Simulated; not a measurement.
Relaxation of CH2BOSi (6 atoms, charge 0, multiplicity 2), to a largest force component of 0.02 eV/Å in at most 40 steps.

Level of theory: UKS B3LYP-D4/def2-SVP.

```xyz
6
Properties=species:S:1:pos:R:3:forces:R:3
B 1.025 -2.452 1.141 0.60 -1.39 0.89
C 0.332 -1.530 0.498 -0.95 2.83 -1.65
O -0.050 -0.460 -0.185 1.52 -4.19 1.43
Si -0.490 1.020 -0.391 -1.66 2.15 -0.80
H -0.141 1.430 -1.731 0.24 0.32 -0.49
H -0.675 1.992 0.667 0.25 0.29 0.62
```

Q: Where does it end, and by what steps?

A: The forces met the threshold. After 13 steps the energy has fallen by 0.700 eV; H6 moved furthest, 0.59 Å.

```tsv
step	energy less start (eV)	largest force component (eV/Å)	accepted
0	0.0000	4.192	yes
1	-0.3238	2.862	yes
2	-0.5442	0.893	yes
3	-0.6264	0.563	yes
4	-0.6589	0.181	yes
5	-0.6659	0.156	yes
6	-0.6758	0.127	yes
7	-0.6796	0.127	yes
8	-0.6926	0.178	yes
9	-0.6975	0.113	yes
10	-0.6996	0.083	yes
11	-0.7002	0.082	yes
12	-0.7004	0.045	yes
13	-0.7005	0.017	yes
```

```xyz
6
Properties=species:S:1:pos:R:3
B 0.810 -2.210 1.444
C 0.396 -1.376 0.457
O 0.016 -0.605 -0.493
Si -0.718 0.951 -0.436
H -0.321 1.570 -1.732
H -0.183 1.671 0.760
```

The run took 2.2 min on 2 threads of Arm Neoverse N1, on a shared host, peak memory 0.19 GiB.
